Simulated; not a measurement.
All-electron atom: Tc in [Kr] 4d7 (not the ground configuration).

All-electron calculation, scalar-relativistic Kohn-Sham, LDA (Slater exchange, Perdew-Wang correlation), spin-unpolarised, spherical densities, point nucleus. Program: a radial shooting solver on a logarithmic mesh with Libxc functionals.

Energy parts (eV):
total: -116499.571
kinetic: 120259.062
electron-nucleus: -281103.618
Hartree: 47721.700
exchange-correlation: -3376.716

Orbitals (lengths in bohr, moments of r in powers of bohr; <r^-3> diverges for s and p1/2):
orbital,occ.,eigenvalue (eV),<r>,<1/r>,<r^-3>
1s,2,-20834.92,0.03432,44.66,-
2s,2,-2968.205,0.1498,10.07,-
2p,6,-2657.872,0.1304,9.789,2766
3s,2,-511.6848,0.4162,3.474,-
3p,6,-409.8108,0.4170,3.309,467.8
3d,10,-244.3719,0.3993,3.081,62.65
4s,2,-67.9885,1.062,1.291,-
4p,6,-40.2365,1.185,1.142,69.55
4d,7,-2.9440,1.975,0.7149,3.997

The highest occupied level is 4d at -2.944 eV. The density falls to 0.001 e/bohr^3 at r = 4.41 bohr.

Timing: the run behind this needed 0.11 s (wall time) on one thread (processor not recorded).
